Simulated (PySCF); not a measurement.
Isomers of C7H13P, one GFN2-xTB conformer each. Single-point energies are computed at PBE0/pcSseg-1 (PySCF, gas phase, no added dispersion term), electronic only.

| SMILES | GFN2-xTB relative energy (kcal/mol) |
| --- | --- |
| CC=C=PCC(C)C | 30.1 |
| C/C=C/P=C/C(C)C | 23.2 |
| C#CPCC(C)(C)C | 30.7 |
| CC1=CP1CC(C)C | 33.5 |
| CC(C)P1CC=CC1 | 0.0 |
| C/C=P\C1CCCC1 | 3.1 |

Conformers: `[CH3:1][CH:2]=[C:3]=[P:4][CH2:5][CH:6]([CH3:7])[CH3:8]` with C3–P4–C5–C6 89°, P4–C5–C6–C7 62°; `[CH3:1]/[CH:2]=[CH:3]/[P:4]=[CH:5]/[CH:6]([CH3:7])[CH3:8]` with C2–C3–P4–C5 180°, P4–C5–C6–C7 -119°; `[CH:1]#[C:2][PH:3][CH2:4][C:5]([CH3:6])([CH3:7])[CH3:8]` with C2–P3–C4–C5 179°; `[CH3:1][C:2]1=[CH:3][P:4]1[CH2:5][CH:6]([CH3:7])[CH3:8]` with C3–P4–C5–C6 -153°, P4–C5–C6–C7 65°; `[CH3:1][CH:2]([CH3:3])[P:4]1[CH2:5][CH:6]=[CH:7][CH2:8]1` with C1–C2–P4–C5 -74°, C2–P4–C5–C6 -82°, P4–C5–C6–C7 -13°, C6–C7–C8–P4 13°, C2–P4–C8–C7 82°; `[CH3:1]/[CH:2]=[P:3]\[CH:4]1[CH2:5][CH2:6][CH2:7][CH2:8]1` with C2–P3–C4–C5 -169°, P3–C4–C5–C6 -91°, C4–C5–C6–C7 -43°, C5–C6–C7–C8 40°, C6–C7–C8–C4 -22°.

Q: What does PBE0/pcSseg-1 give for the same structures?

A: 
```
         SMILES  PBE0/pcSseg-1 E (Eh)  PBE0/pcSseg-1 (kcal/mol)  GFN2-xTB (kcal/mol)  point group
  CC(C)P1CC=CC1            -615.39337                       0.0                  0.0           Cs
  C/C=P\C1CCCC1            -615.37864                       9.2                  3.1           C1
C/C=C/P=C/C(C)C            -615.36405                      18.4                 23.2           Cs
   CC=C=PCC(C)C            -615.34815                      28.4                 30.1           C1
  CC1=CP1CC(C)C            -615.34399                      31.0                 33.5           C1
  C#CPCC(C)(C)C            -615.33369                      37.4                 30.7           C1
```

Both levels put the same isomer lowest; measured from each level's own lowest isomer, the values differ by up to 6.7 kcal/mol (C#CPCC(C)(C)C: 30.7 against 37.4). As drawn, the lowest has a C=C bond outside aromatic rings, which the highest lacks; the highest has a C≡C bond and a quaternary carbon, which the lowest lacks.

Q: Which frontier levels, dipoles and rotational constants go with these structures?

A: 
| SMILES | HOMO (eV, PBE0/pcSseg-1) | LUMO (eV) | dipole (D) | A, B, C (MHz) |
| --- | --- | --- | --- | --- |
| CC(C)P1CC=CC1 | -6.57 | 0.43 | 1.24 | 2755, 1339, 1143 |
| C/C=P\C1CCCC1 | -6.82 | -1.16 | 1.72 | 3290, 1092, 937.3 |
| C/C=C/P=C/C(C)C | -6.42 | -1.37 | 1.19 | 4852, 588.1, 583.7 |
| CC=C=PCC(C)C | -6.80 | -1.13 | 1.74 | 2560, 831.4, 736.9 |
| CC1=CP1CC(C)C | -6.28 | 0.10 | 1.70 | 2905, 1004, 854.6 |
| C#CPCC(C)(C)C | -6.92 | 0.15 | 1.40 | 3399, 861.4, 816.4 |

Timing: 6 timed runs behind this (PBE0/pcSseg-1 NMR shielding; inputs of 21 atoms) needed 28 s to 2.3 min of wall time each (median 99 s), on one thread of Arm Neoverse V1 or Intel Xeon Platinum 8259CL (where recorded). Some hosts were shared with other jobs, which can slow a run.
